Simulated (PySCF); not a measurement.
Ga(H)2(F)(AsH3) (AsFGaH5), SMILES [AsH3].[F][GaH2] (of its parts, which are bonded in the computed structure), neutral, multiplicity 1.

Geometry: B3LYP-D3(BJ)/def2-SVP. The structure was generated by enumeration; whether it is a known compound was not checked.

Two levels are set side by side: PBE/def2-TZVPD (PySCF) and HF/def2-TZVPD (PySCF). Same geometry, gas phase. Differences are taken from unrounded values.

```json
[
 {"quantity": "orbital gap (eV)", "HF": "12.95"},
 {"quantity": "highest occupied level (eV)", "HF": "-11.36"},
 {"quantity": "lowest empty level (eV)", "HF": "1.58"},
 {"quantity": "dipole moment (D)", "HF": "3.95"},
 {"quantity": "mean polarisability (bohr³)", "HF": "61.2"}
]
```

Task: What does PBE give, and how far is it from HF? (An estimate is asked for; the answer gives what the named calculation found.)

Result: 
```json
[
 {"quantity": "orbital gap (eV)", "PBE": "5.49", "PBE minus HF": "-7.46"},
 {"quantity": "highest occupied level (eV)", "PBE": "-6.93", "PBE minus HF": "4.44"},
 {"quantity": "lowest empty level (eV)", "PBE": "-1.44", "PBE minus HF": "-3.02"},
 {"quantity": "dipole moment (D)", "PBE": "3.62", "PBE minus HF": "-0.34"},
 {"quantity": "mean polarisability (bohr³)", "PBE": "70.7", "PBE minus HF": "9.5"}
]
```

PBE's occupied levels lie high since its potential decays too fast outside the molecule; exact exchange lowers them and widens the gap. PBE's more diffuse valence density responds more strongly to a field. Differences between two approximate levels are no errors against the true value.

Rough cost on one machine, each run with all the roots and properties that it gave: HF against PBE about 1/3.
